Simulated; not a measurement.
A set of 12 reactions (substitution), with CCSD(T)/CBS values in kJ/mol:

```tsv
reaction	ΔE
`CC1CCC1` + `O/C=C\Cl` → `CO/C=C/Cl` + `C1CCC1`	73.1
`CCCCCCC` + HBr → `CCCBr` + `CCCC`	4.9
`C=CC(C)(C)C` + `N/C=C/C=O` → `CN/C=C/C=O` + `C=CC(C)C`	36.6
`CNC(N)[SiH3]` + H₂S → `CNC([SiH3])S` + NH₃	-28.1
`CSC[SeH]` + `N=CO` → `N=COC[SeH]` + CH₃SH	62.5
`C[SiH](C)[GeH3]` + `C=C(O)C=N` → `C=C(C=N)OC` + `C[SiH2][GeH3]`	120.5
`C/N=C(/C)Cl` + `C=C(O)C=N` → `C=C(C=N)OC` + `CC(=N)Cl`	59.3
`CC[SiH2]CS` + H₂S → `CCS` + `[SiH3]CS`	42.9
`CCOB(O)O` + `OB(F)F` → `COB(F)F` + `COB(O)O`	67.3
`CBCF` + `CCCO` → `CCCOCF` + `BC`	39.1
`NC(F)[SiH3]` + CH₃SH → `CSC(N)F` + SiH₄	6.5
`FC(F)(F)CC(F)(F)F` + `C[O][SnH]([CH3])[OH]` → `C[O][SnH]([CH3])[O]CC(F)(F)F` + `FC(F)F`	42.5
```

Gas-phase electronic energies from the program, PBE0-D4/def2-TZVP geometries. CCSD(T)/CBS is the MP2 limit (def2-TZVPP, def2-QZVPP) plus CCSD(T) − MP2 in def2-TZVPP, frozen cores. This one scheme is used for every species. Double bonds are as drawn, so ΔE can hold a change between cis and trans. DFT in def2-TZVPP. B3LYP here is the variant with VWN-RPA as its local correlation; programs differ in this. Elements past krypton have def2 core potentials. For Br, Ge, Se, Sn outer-core shells are correlated without core-valence functions, which leaves a few kJ/mol of doubt a bond. Scalar relativity is left out up to krypton. Each species was taken in one conformer, which may not be the lowest.

(1) Give the mean, mean absolute and largest difference (level minus CCSD(T)/CBS, kJ/mol) for: ωB97X-V, ωB97M-V, B2PLYP, PBE, r2SCAN, B3LYP, HF/def2-TZVPP, MP2/def2-TZVPP, SCS-MP2/def2-TZVPP, CCSD/def2-TZVPP, CCSD(T)/def2-TZVPP, HF/def2-QZVPP, MP2/def2-QZVPP, HF/CBS(def2). (Estimate.)

The largest T1 diagnostic in the set is 0.016, for `N/C=C/C=O` (customary mark 0.02).

CCSD(T)/CBS is a level of theory with its own doubt, and the functionals carry their triple-zeta basis error, so these figures describe this set and don't rank the functionals.

## Answers

(1) Computed: 
| level | mean | mean absolute | largest |
| --- | --- | --- | --- |
| ωB97X-V | -2.8 | 4.0 | 6.8 |
| ωB97M-V | -0.4 | 1.7 | 4.6 |
| B2PLYP | -2.9 | 4.4 | -8.9 |
| PBE | -0.6 | 6.4 | -13.8 |
| r2SCAN | 0.2 | 4.2 | 9.0 |
| B3LYP | -4.5 | 7.3 | -16.2 |
| HF/def2-TZVPP | -9.3 | 12.1 | -21.3 |
| MP2/def2-TZVPP | 1.2 | 2.9 | 4.0 |
| SCS-MP2/def2-TZVPP | -2.8 | 3.0 | -6.1 |
| CCSD/def2-TZVPP | -2.0 | 3.9 | -7.6 |
| CCSD(T)/def2-TZVPP | -1.7 | 2.9 | -6.3 |
| HF/def2-QZVPP | -9.2 | 12.0 | -20.9 |
| MP2/def2-QZVPP | 2.3 | 3.9 | 7.0 |
| HF/CBS(def2) | -9.2 | 12.0 | -20.9 |

Wall times of runs on species here (2 to 23 atoms): PBE0-D4/def2-TZVPP single point (44 runs), 0.25 to 47 s each on 2 to 6 threads, plus one NVIDIA H100 GPU for 9 of the runs; wB97M-V/def2-TZVPP single point (44 runs), 0.7 to 18 s each on 2 to 6 threads, plus one NVIDIA H100 GPU for 9 of the runs; MP2/def2-QZVPP single point (35 runs), 3.5 to 46 s each on 2 to 6 threads, plus one NVIDIA H100 GPU for 10 of the runs; PBE0-D4/def2-TZVP vibrational analysis (27 runs), 2.9 s to 3.8 min each on 2 to 4 threads, plus one NVIDIA H100 GPU for one of the runs. They ran on various AMD EPYC, Arm Neoverse and Intel Xeon processors (where recorded). Some hosts and some GPUs were shared, and the program was a development build.
